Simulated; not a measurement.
The numbers below are computed, except where a source is named.
Pd+, configuration [Kr] 4d8 5s1 (not the ground configuration). Level of theory: Dirac Kohn-Sham, exchange-only LDA, spin-unpolarised, spherical densities, point nucleus; open shells are shared between the two j in proportion to 2j + 1 (a radial shooting solver on a logarithmic mesh with Libxc functionals).

X-ray form factor f0, the Fourier transform of the density (f0(0) = 45):

| sin(theta)/lambda (1/angstrom) | f0 (electrons) |
|---|---|
| 0.05 | 44.274 |
| 0.1 | 42.338 |
| 0.15 | 39.713 |
| 0.2 | 36.865 |
| 0.25 | 34.074 |
| 0.3 | 31.480 |
| 0.4 | 27.081 |
| 0.5 | 23.740 |
| 0.6 | 21.243 |
| 0.8 | 17.682 |
| 1 | 14.853 |
| 1.25 | 11.750 |
| 1.5 | 9.287 |
| 2 | 6.464 |

Cost: the run behind this took 0.16 s of wall time on one thread of Arm Neoverse N1. The host was shared with other jobs, which can slow a run.
